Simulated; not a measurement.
Consider the cleavage of the B–B bond: `OBBS` + CH₃SH → `CSBS` + `BO`.

Isolated molecules relaxed with PBE0-D4/def2-TZVP; ΔE leaves out vibrations. CCSD(T)/CBS is the MP2 limit (def2-TZVPP, def2-QZVPP) plus CCSD(T) − MP2 in def2-TZVPP, frozen cores. This one scheme is used for every species. Functionals use def2-TZVPP. B3LYP here is the variant with VWN-RPA as its local correlation; programs differ in this. HSE06 is defined as in plane-wave codes. One conformer a species, not always the lowest.

`OBBS`:

Z-matrix (Å, degrees):
```
B
B 1 1.686
O 1 1.356 2 120.7
H 1 1.210 2 120.8 3 178.6
S 2 1.771 1 119.9 3 85.3
H 2 1.196 1 122.0 3 -97.6
H 3 0.961 1 113.4 2 178.4
H 5 1.345 2 100.3 1 177.2
```

CH₃SH:

Cartesian coordinates in Å:
```
C 0.076 0.085 0.478
S -0.744 0.306 -1.116
H -0.029 -0.936 0.843
H -0.428 0.756 1.174
H 1.128 0.363 0.428
H -0.004 -0.574 -1.807
```

`CSBS`:

Cartesian coordinates in Å:
```
C -0.069 -0.381 1.607
S 0.466 -0.816 -0.067
B -0.120 0.544 -1.045
S 0.134 0.642 -2.811
H 0.256 -1.184 2.267
H -1.154 -0.298 1.652
H 0.391 0.553 1.925
H -0.713 1.450 -0.545
H 0.808 -0.510 -2.983
```

`BO`:

```xyz
5

B    -0.147    0.289   -0.269
O     0.617   -0.746    0.134
H    -0.005    0.658   -1.397
H    -0.930    0.802    0.485
H     0.464   -1.003    1.047
```

| level | ΔE (kJ/mol) | difference from CCSD(T)/CBS |
| --- | --- | --- |
| PBE-D4 | -100.8 | 0.5 |
| PBE0-D4 | -100.3 | 1.0 |
| B3LYP-D4 | -100.5 | 0.8 |
| r2SCAN0-D4 | -103.9 | -2.6 |
| HSE06-D4 | -100.5 | 0.8 |
| BHLYP-D4 | -100.6 | 0.7 |
| B2PLYP | -102.0 | -0.7 |
| PBE-QIDH | -104.1 | -2.8 |
| PBE | -98.3 | 3.0 |
| revPBE | -96.1 | 5.2 |
| r2SCANh | -103.8 | -2.5 |
| HSE06 | -98.4 | 2.9 |
| RPA@PBE/def2-TZVPP | -97.7 | 3.6 |
| MP2/def2-SVP | -114.2 | -12.9 |
| SCS-MP2/def2-TZVPP | -106.3 | -5.0 |
| MP2/def2-QZVPP | -111.8 | -10.5 |
| CCSD(T)/CBS | -101.3 | 0 |

Largest T1 diagnostic among the species: 0.016.

At CCSD(T), def2-SVP lies −3.3 kJ/mol from the extrapolated value and def2-TZVPP +0.7 kJ/mol. In def2-TZVPP, CCSD(T) changes the Hartree–Fock value by −6.7 kJ/mol (the triples alone add −3.4 kJ/mol) and MP2 changes it by −17.7 kJ/mol. Leaving LDA and LC-ωPBE aside and taking each functional with its dispersion term where it has one, the values, not all of them listed here, spread over 7.0 kJ/mol, from r2SCAN-D4 to ωB97X-V. LDA lies −4.0 kJ/mol from PBE without D4.

CCSD(T)/CBS has its own doubt, a few kJ/mol and more with outer-core shells, so smaller differences from it don't rank the levels.

Wall times of runs on species here (5 to 9 atoms): HSE06-D4/def2-TZVPP single point, 0.86 s on 2 threads; BHLYP-D4/def2-TZVPP single point (4 runs), 0.4 to 5.5 s each on 2 to 4 threads; LC-wPBE/def2-TZVPP single point (3 runs), 0.4 to 6 s each on 2 to 4 threads; r2SCAN-D4/def2-TZVPP single point (4 runs), 0.65 to 8 s each on 2 to 4 threads; CCSD(T)/def2-TZVPP single point (4 runs), 1.4 to 89 s each on 2 to 4 threads; PBE0-D4/def2-TZVP vibrational analysis (4 runs), 7.5 s to 3.9 min each on 2 to 4 threads. They ran on various Arm Neoverse and Intel Xeon processors (where recorded). Some hosts were shared, and the program was a development build.
